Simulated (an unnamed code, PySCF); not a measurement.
Reaction 6 R1 → 6 P1 + P2, each structure at its B3LYP-D3(BJ)/def2-SVP stationary point, reached from a drawn start (curvature not checked).
P1, H2 (SMILES [H][H]) (charge 0, multiplicity 1):
```xyz
2

H      0.0000     0.0000     0.3804
H      0.0000     0.0000    -0.3804
```
R1, SiH4 (SMILES [SiH4]) (charge 0, multiplicity 1):
```xyz
5

Si     0.000     0.000     0.000
H      0.861     0.861     0.861
H     -0.861    -0.861     0.861
H     -0.861     0.861    -0.861
H      0.861    -0.861    -0.861
```
P2, H12Si6 (SMILES [SiH2]1[SiH2][SiH2][SiH2][SiH2][SiH2]1) (charge 0, multiplicity 1):
```xyz
18

Si    -1.30350     1.31945    -1.27020
Si     0.74859     2.08042    -0.40486
Si     2.22251     0.25510    -0.21814
Si     1.30350    -1.31951     1.27015
Si    -0.74863    -2.08043     0.40484
Si    -2.22252    -0.25508     0.21817
H     -1.05652     0.65398    -2.58614
H     -2.24525     2.45983    -1.48657
H      1.33039     3.14698    -1.27558
H      0.51619     2.65529     0.95568
H      2.37573    -0.38209    -1.56203
H      3.56957     0.70478     0.24813
H      2.24523    -2.45993     1.48642
H      1.05652    -0.65415     2.58615
H     -1.33041    -3.14699     1.27557
H     -0.51627    -2.65528    -0.95571
H     -2.37557     0.38212     1.56208
H     -3.56965    -0.70470    -0.24797
```

P less R. No zero-point or thermal terms.

Frozen-core correlation throughout.

The values were computed with the unnamed code (Gaussian orbitals); PySCF for the D3/D4 terms. No computed number here is a measurement.

| level | reaction energy (eV) |
|---|---|
| HF/cc-pV(T+d)Z | 2.840 |
| PBE/def2-TZVPP | 0.364 |
| PBE-D4/def2-TZVPP | -0.062 |
| r2SCAN/def2-TZVPP | 0.551 |
| r2SCAN-D3(BJ)/def2-TZVPP | 0.409 |
| PBE0-D3(BJ)/def2-TZVPP | 0.278 |
| MP2/cc-pV(T+d)Z | 0.824 |
| CCSD/cc-pV(D+d)Z | 1.841 |
| CCSD(T)/cc-pV(T+d)Z | ? |

What belongs in the gaps?


- CCSD(T)/cc-pV(T+d)Z, reaction energy (eV): 0.914

The unnamed code is an electronic-structure program.
